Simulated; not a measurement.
Ar12+, 6 electrons, occupied as 1s1 2s2 2p3 (not the ground configuration).

All-electron calculation, scalar-relativistic Kohn-Sham, LDA (Slater exchange, Perdew-Wang correlation), spin-polarised, spherical densities, finite nucleus; open shells are filled with parallel spins first; Fermi nuclear charge, rms radius 3.4274 fm. Program: a radial shooting solver on a logarithmic mesh with Libxc functionals.

Energy parts (eV):
part                      energy
total                  -8719.917
kinetic                 8767.949
electron-nucleus      -18656.422
Hartree                 1573.435
exchange-correlation    -404.878

Orbitals (lengths in bohr, moments of r in powers of bohr; r(90%) holds 90 % of the orbital's charge):
[
 {"orbital": "1s up", "occ.": "1", "eigenvalue (eV)": "-3808.614", "r(90%)": "0.150"},
 {"orbital": "1s down", "occ.": "0", "eigenvalue (eV)": "-3692.972", "r(90%)": "0.151"},
 {"orbital": "2s up", "occ.": "1", "eigenvalue (eV)": "-724.6648", "r(90%)": "0.563"},
 {"orbital": "2s down", "occ.": "1", "eigenvalue (eV)": "-699.2244", "r(90%)": "0.574"},
 {"orbital": "2p up", "occ.": "3", "eigenvalue (eV)": "-682.0151", "r(90%)": "0.511"},
 {"orbital": "2p down", "occ.": "0", "eigenvalue (eV)": "-650.4512", "r(90%)": "0.528"}
]

The highest occupied level is 2p up at -682.02 eV. The configuration is held as typed, so some empty levels lie below it. The electron density at the nucleus is 2474 e/bohr^3 (large components only).

Time and hardware: the calculation behind this took 0.05 s (wall time) on one thread (processor not recorded).
